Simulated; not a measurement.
Tb IV, 62 electrons, occupied as [Xe] 4f8.

Method: scalar-relativistic Kohn-Sham, SCAN, spin-polarised, spherical densities, finite nucleus; open shells are filled with parallel spins first (spin-orbit coupling, left out, can overturn this in heavy ions); meta-GGA in the generalised Kohn-Sham scheme; Fermi nuclear charge, rms radius 5.06 fm; computed with a radial shooting solver on a logarithmic mesh with Libxc functionals.

Energy parts (eV):
| part | energy |
|---|---|
| total | -318606.76 |
| kinetic | 342890.38 |
| electron-nucleus | -776630.07 |
| Hartree | 122109.13 |
| exchange-correlation | -6976.20 |

Orbitals (lengths in bohr, moments of r in powers of bohr; r(max) is where P^2 peaks; r(90%) holds 90 % of the orbital's charge):
\begin{tabular}{lrrrrrr}
orbital & occ. & eigenvalue (eV) & <r> & r(max) & <1/r> & r(90%) \\ \hline
1s down & 1 & -51958.96 & 0.02151 & 0.01364 & 73.09 & 0.0389 \\
1s up & 1 & -51958.96 & 0.02151 & 0.01364 & 73.09 & 0.0389 \\
2s up & 1 & -8662.180 & 0.09145 & 0.07742 & 16.99 & 0.142 \\
2s down & 1 & -8662.071 & 0.09145 & 0.07742 & 16.99 & 0.142 \\
2p up & 3 & -7696.451 & 0.08089 & 0.06281 & 15.81 & 0.132 \\
2p down & 3 & -7696.372 & 0.08088 & 0.06281 & 15.81 & 0.132 \\
3s up & 1 & -1957.458 & 0.2391 & 0.2194 & 6.248 & 0.351 \\
3s down & 1 & -1954.585 & 0.2388 & 0.2193 & 6.256 & 0.350 \\
3p up & 3 & -1657.528 & 0.2380 & 0.2156 & 5.857 & 0.356 \\
3p down & 3 & -1654.563 & 0.2377 & 0.2155 & 5.865 & 0.356 \\
3d up & 5 & -1266.669 & 0.2168 & 0.1767 & 5.548 & 0.338 \\
3d down & 5 & -1264.260 & 0.2164 & 0.1766 & 5.556 & 0.337 \\
4s up & 1 & -420.2390 & 0.5406 & 0.5050 & 2.628 & 0.775 \\
4s down & 1 & -413.6973 & 0.5411 & 0.5047 & 2.624 & 0.776 \\
4p up & 3 & -320.8526 & 0.5722 & 0.5269 & 2.415 & 0.831 \\
4p down & 3 & -314.3155 & 0.5730 & 0.5266 & 2.411 & 0.833 \\
4d up & 5 & -184.1814 & 0.6210 & 0.5464 & 2.132 & 0.932 \\
4d down & 5 & -177.5350 & 0.6232 & 0.5464 & 2.125 & 0.937 \\
5s up & 1 & -78.1770 & 1.290 & 1.161 & 1.026 & 1.85 \\
5s down & 1 & -76.2854 & 1.318 & 1.182 & 1.001 & 1.90 \\
5p up & 3 & -53.8210 & 1.491 & 1.316 & 0.8739 & 2.17 \\
5p down & 3 & -52.3738 & 1.518 & 1.333 & 0.8550 & 2.21 \\
4f up & 7 & -36.4331 & 0.8141 & 0.5493 & 1.591 & 1.38 \\
4f down & 1 & -30.0729 & 0.8536 & 0.5528 & 1.547 & 1.48 \\
\end{tabular}

The highest occupied level is 4f down at -30.073 eV. Spin moment in Bohr magnetons: 6. The density falls to 0.001 e/bohr^3 at r = 3.20 bohr.

The calculation behind this needed 0.44 s of wall time on one thread (processor not recorded).
